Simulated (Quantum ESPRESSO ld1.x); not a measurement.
The numbers below are computed, except where a source is named.
Task: All-electron atom: Fm5+ in [Rn] 5f9. Code: ld1.x of Quantum ESPRESSO 7.5. Model: Dirac Kohn-Sham, revPBE, spin-unpolarised, spherical densities, point nucleus; open shells fill j = l - 1/2 first.

Spin-orbit splittings of the eigenvalues, e(l+1/2) - e(l-1/2), with zeta = 2 splitting/(2l+1) and mean radii in bohr:

shell  occ.  splitting (eV)  zeta (eV)  <r> j=l-1/2  <r> j=l+1/2
2p        6            5856       3904      0.03949      0.05089
3p        6            1379      919.3       0.1208       0.1412
3d       10           264.3      105.7       0.1211       0.1270
4p        6           374.4      249.6       0.2759       0.3147
4d       10           66.33      26.53       0.3084       0.3195
4f       14           18.43      5.265       0.3022       0.3074
5p        6           97.26      64.84       0.5834       0.6639
5d       10               ?          ?       0.7232       0.7499
5f        9           2.313     0.6607       0.9846        1.007
6p        6           17.93      11.96        1.317        1.522

Estimate the 5d splitting.

Result: 14.50 eV (zeta = 5.801 eV).

Run time: the calculation behind this took 0.92 s of wall time on one thread (processor not recorded).
